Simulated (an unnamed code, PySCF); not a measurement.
Molecule: SiHCl, net charge 0, triplet state. SMILES: [SiH]Cl
Geometry from a B3LYP-D3(BJ)/def2-TZVP (unnamed code) optimisation:
```
Si
H 1 1.4917
Cl 1 2.0637 2 115.14
```
Charge 0, spin multiplicity 3.

Property: vertical ionisation energy (to the doublet state of charge +1; each state is the SCF solution reached for its spin), in eV. Frozen core in correlated methods unless marked; unrestricted references for open shells; no spin-orbit coupling. Non-relativistic. CBS marks a two-point X^-3 extrapolation of the correlation energy; Hartree-Fock from the larger set. [CCSD(T)-MP2]/basis is that difference in the basis named.

```json
[
 {"level": "HF/def2-TZVPPD", "program": "unnamed code", "vertical ionisation energy (eV)": "7.53", "minus last row": "-0.33"},
 {"level": "r2SCAN/def2-TZVPD", "program": "unnamed code", "vertical ionisation energy (eV)": "7.94", "minus last row": "0.08"},
 {"level": "PBE0/def2-TZVPD", "program": "unnamed code", "vertical ionisation energy (eV)": "7.88", "minus last row": "0.02"},
 {"level": "CAM-B3LYP/def2-TZVPD", "program": "unnamed code", "vertical ionisation energy (eV)": "7.80", "minus last row": "-0.06"},
 {"level": "MP2/aug-cc-pV(T+d)Z", "program": "unnamed code", "vertical ionisation energy (eV)": "7.76", "minus last row": "-0.10"},
 {"level": "CCSD/aug-cc-pV(T+d)Z", "program": "unnamed code", "vertical ionisation energy (eV)": "7.81", "minus last row": "-0.05"},
 {"level": "CCSD/aug-cc-pV(Q+d)Z", "program": "unnamed code", "vertical ionisation energy (eV)": "7.84", "minus last row": "-0.02"},
 {"level": "CCSD(T)/def2-QZVPPD", "program": "unnamed code", "vertical ionisation energy (eV)": "7.82", "minus last row": "-0.04"},
 {"level": "RI-MP2/CBS(aug-cc-pV(T+d)Z,aug-cc-pV(Q+d)Z)+[CCSD(T)-MP2]/aug-cc-pV(T+d)Z", "program": "unnamed code", "vertical ionisation energy (eV)": "7.84", "minus last row": "-0.02"},
 {"level": "CCSD(T)/CBS(aug-cc-pV(T+d)Z,aug-cc-pV(Q+d)Z)", "program": "unnamed code", "vertical ionisation energy (eV)": "7.86", "minus last row": "0.00"}
]
```

For comparison, minus the highest occupied orbital energy (PySCF): 6.33 eV at M06-2X/def2-TZVPD, 5.04 eV at TPSSh/def2-TZVPD, 8.31 eV at HF/def2-TZVPD.
